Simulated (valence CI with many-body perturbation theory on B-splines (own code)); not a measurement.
Og CXIII in brief

Calculated by configuration interaction combined with many-body perturbation theory (CI+MBPT): four valence electrons over a frozen Dirac-Fock core [He], a basis of 11 s, 11 p, 10 d, 8 f, 5 g, 2 h functions for each j, with the one-electron correlation potential Σ1 (screened to all orders), the two-electron term Σ2, the three-electron term Σ3, Breit, model QED; selected single and double excitations, second order for the rest, scaled by the run's own slope (own B-spline code, finite nucleus).

No measured spectrum was set against this ion. As an estimate, large intervals hold to a few tenths of a per cent, small ones and those within an open d or f shell to about a per cent. Among the levels kept, up to 1500 cm⁻¹ of a level comes from second order outside the variational space, and about a tenth of that is noise between levels of different J, which matters for small intervals. The start configuration was taken from a lighter ion of the sequence.

Levels are named by their leading jj configuration (3d3/2^4 stands for four electrons in 3d with j = 3/2), which in mixed levels can hold well under half, so a name can repeat and another be missing.

Rates and lifetimes use the calculated energies. Strong lines usually hold to 10 to 20 %, long lifetimes can be off by a factor of two.

(1) What is the ground level?

(2) What is the ionisation energy?

(3) Where does the other parity begin?

(4) How well does LS coupling describe the low levels?

(5) Name the longest-lived excited levels whose lifetime is computed, and their main decay.

## Answers

(1) (2s^2 2p1/2^2) J=0, composition 67 % 2s2 2p2 3P + 33 % 2s2 2p2 1S.

(2) 61402 eV.

(3) At (2s 2p1/2^2 2p3/2) J=2, 1153.0 Ry.

(4) Among the lowest 20 levels the leading LS term, summed over configurations, holds 68 % on average. For single configurations the figures are 67 % in LS and 99 % in jj coupling. Terms mix most in the J = 1 level at 1166.5 Ry, where the leading one holds 33 %.

(5) (2s 2p1/2^2 2p3/2) J=2 at 1153.0 Ry lives 3.73 ps, mostly by M2 to (2s^2 2p1/2^2) J=0; (2s^2 2p1/2 2p3/2) J=2 at 1121.4 Ry lives 1.24 ps, mostly by E2 to (2s^2 2p1/2^2) J=0.

The run behind this took 2.2 min on one thread of Arm Neoverse V2. The host was shared with other jobs.
